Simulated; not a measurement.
Sb2+, 49 electrons, occupied as [Kr] 4d10 5s2 5p1. Calculated with a radial shooting solver on a logarithmic mesh with Libxc functionals: scalar-relativistic Kohn-Sham, PBE, spin-unpolarised, spherical densities, finite nucleus; Fermi nuclear charge, rms radius 4.6802 fm.

Normalised radial functions P(r) = r R(r), r in bohr:

r,4s,5s
0.004543,0.1943,0.0703
0.005289,0.2142,0.0775
0.006158,0.2343,0.0848
0.007168,0.2539,0.0919
0.008345,0.2719,0.0984
0.009715,0.2870,0.1038
0.01131,0.2976,0.1077
0.01317,0.3017,0.1091
0.01533,0.2968,0.1073
0.01799,0.2790,0.1008
0.02094,0.2474,0.0894
0.02438,0.1989,0.0718
0.02838,0.1320,0.0475
0.03304,0.0462,0.0164
0.03846,-0.0562,-0.0207
0.04478,-0.1700,-0.0619
0.05213,-0.2861,-0.1039
0.06068,-0.3907,-0.1416
0.07065,-0.4666,-0.1687
0.08224,-0.4939,-0.1780
0.09574,-0.4546,-0.1628
0.1115,-0.3369,-0.1191
0.1308,-0.1297,-0.0429
0.1523,0.1254,0.0502
0.1773,0.3957,0.1476
0.2064,0.6230,0.2272
0.2402,0.7427,0.2647
0.2797,0.7018,0.2403
0.3256,0.4785,0.1472
0.3791,0.0967,-0.0022
0.4413,-0.3724,-0.1752
0.5137,-0.8271,-0.3249
0.598,-1.1660,-0.4028
0.6962,-1.3186,-0.3745
0.8105,-1.2713,-0.2328
0.9512,-1.0554,0.0106
1.107,-0.7754,0.2803
1.289,-0.5015,0.5302
1.501,-0.2842,0.7127
1.747,-0.1398,0.7997
2.034,-0.0589,0.7860
2.368,-0.0208,0.6872
2.756,-0.0060,0.5355
3.209,-0.0014,0.3704
3.736,-0.0002,0.2258
4.349,0.0000,0.1197
5.063,0.0000,0.0540
5.941,0.0000,0.0191
6.917,0.0000,0.0057
8.052,0.0000,0.0013
9.374,0.0000,0.0002
10.91,0.0000,0.0000
12.7,0.0000,0.0000
14.79,0.0000,0.0000

4s: eigenvalue -167.27 eV, 3 radial nodes at r = 0.0355, 0.142, 0.392 bohr, <r> = 0.791 bohr, 90 % of the charge inside 1.14 bohr. 5s: eigenvalue -29.416 eV, 4 radial nodes at r = 0.0354, 0.141, 0.378, 0.945 bohr, <r> = 2.09 bohr, 90 % of the charge inside 3.03 bohr.

The calculation behind this needed 0.11 s of wall time on one thread (processor not recorded).
